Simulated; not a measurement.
Results of a calculation; reference values are marked as such.
Db+, configuration [Rn] 5f14 6d2 7s1 7d1 (not the ground configuration). Code: a radial shooting solver on a logarithmic mesh with Libxc functionals. Model: Dirac Kohn-Sham, LDA (Slater exchange, Perdew-Wang correlation), spin-unpolarised, spherical densities, finite nucleus; open shells are shared between the two j in proportion to 2j + 1; Fermi nuclear charge, rms radius 5.96 fm (estimated from 0.836 A^(1/3) + 0.57 fm).

Normalised radial functions P(r) = r R(r) (large component), r in bohr:

```
   r/bohr * 7d5/2 (the largest magnitude, 0.437, reaches the edge; | marks zero)
 0.001328                             *
 0.001858                             *
 0.002621                             *
 0.003667                             *
 0.005173                             *
 0.007239                             *
  0.01021                             *
  0.01429                             *
  0.02016                             |*
   0.0282                             |*
  0.03978                             | *
  0.05612                             |  *
  0.07853                             |  *
   0.1108                             | *
    0.155                           * |
   0.2187                         *   |
    0.306                           * |
   0.4316                             |   *
   0.6039                             |     *
   0.8519                            *|
    1.192                   *         |
    1.682                *            |
    2.353                       *     |
    3.319                             |       *
    4.682                             |                      *
    6.552                             |                          *
    9.242                             |                 *
    12.93                             |     *
    18.24                             |*
```

7d5/2: eigenvalue -3.771 eV, 4 radial nodes at r = 0.132, 0.340, 0.826, 2.78 bohr, <r> = 6.79 bohr, 90 % of the charge inside 9.76 bohr.

Run time: the calculation behind this took 0.22 s of wall time on one thread (processor not recorded).
